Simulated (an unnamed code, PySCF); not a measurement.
Energy difference R1 → P1, each structure at its B3LYP-D3(BJ)/def2-TZVP stationary point, reached from a drawn start; harmonic modes at that level show minima.
R1, FGeH7OSi (SMILES F.[SiH3][O][GeH3]) (charge 0, multiplicity 1):
```xyz
11

Si     1.6257    -0.1018    -0.1601
O      0.0260     0.0487     0.2438
Ge    -1.4690    -0.0966    -0.7706
H      1.9825     0.9021    -1.1900
H      2.4114     0.1171     1.0694
H      1.8828    -1.4550    -0.7065
H     -1.4718    -1.5146    -1.3597
H     -2.6189     0.1516     0.2042
H     -1.3674     0.9710    -1.8695
F     -0.6469     0.5856     2.7089
H     -0.3544     0.3918     1.8300
```
P1, FGeH7OSi (SMILES F[SiH3].[OH][GeH3]) (charge 0, multiplicity 1, Z-matrix in Å and degrees):
```
O
H 1 0.9638
Ge 1 1.7968 2 112.68
H 3 1.5322 1 103.98 2 -176.41
H 3 1.5408 4 111.66 1 118.14
H 3 1.5409 4 111.59 5 123.78
F 2 2.2169 1 121.42 3 106.46
Si 7 1.6174 2 99.88 1 10.03
H 8 1.4724 7 109.10 2 58.78
H 8 1.4743 9 112.21 7 120.69
H 8 1.4791 9 110.47 10 123.03
```

P less R. No zero-point or thermal terms; no spin–orbit coupling. One arrangement of each flexible species, with no search for the lowest. No counterpoise correction.

Cores are frozen in the correlated methods. In cc and def2 sets filled d and f shells under p-block atoms count as core.

Codes used: unnamed code (Gaussian orbitals); PySCF for the D3/D4 terms. All values are computed, each at the level named.

```json
[
 {"level": "PBE-D3(BJ)/def2-TZVPPD", "reaction energy (kJ/mol)": "-4.8"},
 {"level": "r2SCAN-D3(BJ)/def2-TZVPPD", "reaction energy (kJ/mol)": "-9.3"},
 {"level": "PBE0/def2-TZVPPD", "reaction energy (kJ/mol)": "-5.6"},
 {"level": "PBE0-D4/def2-TZVPPD", "reaction energy (kJ/mol)": "-4.2"},
 {"level": "wB97X-V/def2-TZVPPD", "reaction energy (kJ/mol)": "-8.5"},
 {"level": "MP2/def2-SVPD", "reaction energy (kJ/mol)": "4.0"},
 {"level": "MP2/def2-TZVPPD", "reaction energy (kJ/mol)": "-3.0"},
 {"level": "MP2/def2-QZVPPD", "reaction energy (kJ/mol)": "-3.7"},
 {"level": "CCSD(T)/def2-SVPD", "reaction energy (kJ/mol)": "[?]"}
]
```

### Question
What belongs in the gaps?

### Answer

- CCSD(T)/def2-SVPD, reaction energy (kJ/mol): 1.5

The unnamed code is a first-principles code.
